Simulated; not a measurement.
Relaxation path of [silene]+ (intended: bonds C1–Si2, C1–H3, C1–H4, Si2–H5, Si2–H6) (positions of C1 and Si2 exchanged). Calculation: PBE/def2-TZVP, unrestricted as run.

```xyz
6

C      0.7892     0.0346     0.0284
Si    -0.9546    -0.0419    -0.0369
H     -1.5707     0.8390    -0.0890
H     -1.4936    -0.9734    -0.0238
H      1.6657    -1.1265     0.1038
H      1.5639     1.2681     0.0175
```
Charge +1, spin multiplicity 2.

Energy above the end point at the optimiser's evaluations (trial steps that it rejected included):

```
evaluation | kcal/mol
        1 | ############################## 189.68
        2 | ###### 38.35
        3 | #### 26.95
        4 | ## 9.98
        5 |  1.22
        6 |  0.02
        7 |  0.00
        8 |  0.00
        9 |  0.00
```

Distances along the way (Å):

```
evaluation  C1–H3  C1–H4  Si2–H5  Si2–H6
----------  -----  -----  ------  ------
1            2.50   2.50    2.84    2.84
2            2.67   2.67    2.60    2.60
4            2.76   2.76    2.58    2.58
5            2.81   2.81    2.56    2.56
7            2.85   2.85    2.56    2.56
9            2.84   2.84    2.56    2.56
```

Outcome: it is the intended molecule with like atoms exchanged; minimum (C2v). <S²> = 0.75.
